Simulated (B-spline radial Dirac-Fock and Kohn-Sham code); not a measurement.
# Electron momentum distribution of At²⁰⁺: Compton profiles

System: astatine as At²⁰⁺, [Kr] 4d10 4f14 5s2 5p3.

Input of the calculation (task.json; shells as n, l, electrons):

```json
{"items": [{
  "Z": 85,
  "q": 20,
  "cfg": [[1, 0, 2], [2, 0, 2], [2, 1, 6], [3, 0, 2], [3, 1, 6], [3, 2, 10], [4, 0, 2], [4, 1, 6], [4, 2, 10], [4, 3, 14], [5, 0, 2], [5, 1, 3]],
  "A": 210,
  "rrms": 5.5391,
  "do": ["scatter"],
  "s": [0.0, 0.05, 0.1, 0.15, 0.2, 0.25, 0.3, 0.35, 0.4, 0.45, 0.5, 0.6, 0.7, 0.8, 0.9, 1.0, 1.1, 1.2, 1.4, 1.6, 1.8, 2.0, 2.5, 3.0, 3.5, 4.0, 5.0, 6.0],
  "pz": [0, 0.1, 0.15, 0.21, 0.31, 0.45, 0.66, 0.96, 1.4, 2.0, 3.0, 4.3, 6.3, 9.2, 13.0, 20.0, 29.0, 42.0, 61.0, 89.0, 130.0],
  "hv_scatter": [1000, 5000, 8047.8, 10000, 20000, 50000, 100000, 200000]
}]}
```

Run with: `python xray_run.py task.json out`

Method: the impulse approximation on configuration-average Dirac-Fock orbitals. Computed with an atomic code on a B-spline grid. pz is in atomic units of momentum; subshell profiles are per electron, for a selection of subshells; open shells are spread over both j values by their weights.

```csv
pz,J total,J 2p3/2,J 4p1/2,J 5p3/2
0,4.062,0.0167,0.0827,0.175
0.21,4.052,0.0167,0.0827,0.175
0.31,4.042,0.0167,0.0827,0.175
0.45,4.020,0.0167,0.0827,0.175
0.66,3.974,0.0167,0.0826,0.174
0.96,3.880,0.0167,0.0825,0.169
1.4,3.698,0.0167,0.0820,0.154
2,3.409,0.0167,0.0801,0.115
3,2.977,0.0167,0.0723,0.0464
4.3,2.553,0.0167,0.0542,0.0166
6.3,1.871,0.0166,0.0242,0.0130
9.2,1.095,0.0163,0.00665,0.00253
13,0.6142,0.0154,0.00543,0.00154
20,0.2666,0.0122,0.00162,0.000356
29,0.1141,0.00743,0.000329,0.000103
42,0.04357,0.00288,0.000268,6.86e-05
61,0.01540,0.000657,9.47e-05,1.68e-05
89,0.005147,9.34e-05,1.86e-05,2.22e-06
130,0.001539,9.84e-06,2.93e-06,< 1e-6
```

J(0) = 4.062. The 5s1/2 subshell gives the largest part, 12 %.

Mean momentum ⟨p⟩ by subshell (a.u.): 1s1/2 96.3, 2s1/2 34.3, 2p1/2 44.8, 2p3/2 37.7, 3s1/2 17.2, 3p1/2 20.5, 3p3/2 18.4, 3d3/2 22.1, 3d5/2 21.4, 4s1/2 9.10, 4p1/2 10.2, 4p3/2 9.34, 4d3/2 10.5, 4d5/2 10.2, 4f5/2 11.0, 4f7/2 10.9, 5s1/2 4.80, 5p1/2 5.21, 5p3/2 4.89.
